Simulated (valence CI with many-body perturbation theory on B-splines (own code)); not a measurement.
# Forbidden lines of Mt77+

Method: relativistic CI+MBPT: four valence electrons over a frozen Dirac-Fock core [Ar] 3d10, a basis of 11 s, 11 p, 10 d, 8 f, 5 g, 2 h functions for each j, with the one-electron correlation potential Σ1, the two-electron term Σ2, the three-electron term Σ3, Breit, model QED; selected CI, second order for the rest, scaled by the run's own slope (own B-spline code, finite nucleus).

No measured spectrum was set against this ion. As an estimate, large intervals hold to a few tenths of a per cent, small ones and those within an open d or f shell to about a per cent. Among the levels kept, up to 590 cm⁻¹ of a level comes from second order outside the variational space, and about a tenth of that is noise between levels of different J, which matters for small intervals.

Lines 1 to 22 of 22 in falling wavelength, among levels below 2746.8 eV, chosen from the decays that carry over 1 % of a level's rate. Wavelengths and rates use the calculated energies. Electric multipoles are in the length gauge, E1 and E2 with the static RPA response of the core. Weak lines are less certain than strong ones. Lines between different terms over intervals too small for the method are left out, as are lines whose strength nearly cancels.

Levels are named by their leading jj configuration (3d3/2^4 stands for four electrons in 3d with j = 3/2), which in mixed levels can hold well under half, so a name can repeat and another be missing. Letters in brackets count levels of one name in rising energy.

```
λ vac (Å)                           Upper                   Lower  Type   A (s⁻¹)  Branch %
    16.05  (4s 4p1/2 4p3/2 4d5/2) J=4 [a]  (4s 4p1/2^2 4d5/2) J=3    M1  2.24e+09       1.5
    15.68      (4s 4p1/2 4p3/2 4d5/2) J=5  (4s 4p1/2^2 4d5/2) J=3    E2  6.10e+08       1.2
    15.58          (4s^2 4p3/2 4d5/2) J=4  (4s^2 4p1/2 4d5/2) J=3    M1  2.16e+09      29.3
    15.58          (4s^2 4p3/2 4d5/2) J=4  (4s^2 4p1/2 4d5/2) J=3    E2  2.71e+08       3.7
    15.54          (4s^2 4p3/2 4d5/2) J=4  (4s^2 4p1/2 4d5/2) J=2    E2  4.98e+08       6.8
    15.40          (4s^2 4p1/2 4p3/2) J=1      (4s^2 4p1/2^2) J=0    M1  2.84e+09     100.0
    15.28              (4s^2 4p3/2^2) J=2  (4s^2 4p1/2 4p3/2) J=2    M1  2.15e+09       4.2
    15.28              (4s^2 4p3/2^2) J=2  (4s^2 4p1/2 4p3/2) J=2    E2  1.25e+09       2.4
    15.28          (4s^2 4p1/2 4p3/2) J=2      (4s^2 4p1/2^2) J=0    E2  6.74e+08     100.0
    15.15              (4s^2 4p3/2^2) J=2  (4s^2 4p1/2 4p3/2) J=1    M1  2.16e+09       4.2
    15.15              (4s^2 4p3/2^2) J=2  (4s^2 4p1/2 4p3/2) J=1    E2  5.86e+08       1.1
    15.00              (4s^2 4p3/2^2) J=0  (4s^2 4p1/2 4p3/2) J=2    E2  1.84e+09      14.0
    14.88              (4s^2 4p3/2^2) J=0  (4s^2 4p1/2 4p3/2) J=1    M1  4.56e+09      34.6
    9.681      (4s 4p1/2 4d3/2 4d5/2) J=5  (4s^2 4p1/2 4d5/2) J=3    E2  4.49e+09       1.2
    9.614      (4s 4p1/2 4p3/2 4d3/2) J=4  (4s^2 4p1/2 4p3/2) J=2    E2  6.07e+09       3.5
    9.544          (4s 4p1/2^2 4d3/2) J=2      (4s^2 4p1/2^2) J=0    E2  7.10e+09       3.6
    9.527           (4p1/2^2 4d3/2^2) J=2  (4s 4p1/2^2 4d3/2) J=2    E2  1.45e+10       2.8
    9.474           (4p1/2^2 4d3/2^2) J=2  (4s 4p1/2^2 4d3/2) J=1    E2  6.76e+09       1.3
    9.406           (4p1/2^2 4d3/2^2) J=0  (4s 4p1/2^2 4d3/2) J=2    E2  2.22e+10       4.2
    8.447          (4s 4p1/2^2 4d5/2) J=2      (4s^2 4p1/2^2) J=0    E2  2.01e+10       1.0
    7.931          (4s^2 4p1/2 4f5/2) J=2      (4s^2 4p1/2^2) J=0    E2  2.24e+10       1.7
    7.911      (4s 4p1/2 4p3/2 4f5/2) J=0  (4s 4p1/2^2 4p3/2) J=2    E2  1.89e+10       1.0
```

The calculation behind this took 2.8 min of wall time on one thread of AMD EPYC 7R43 (Zen 3). The host was shared, so the time is rough.
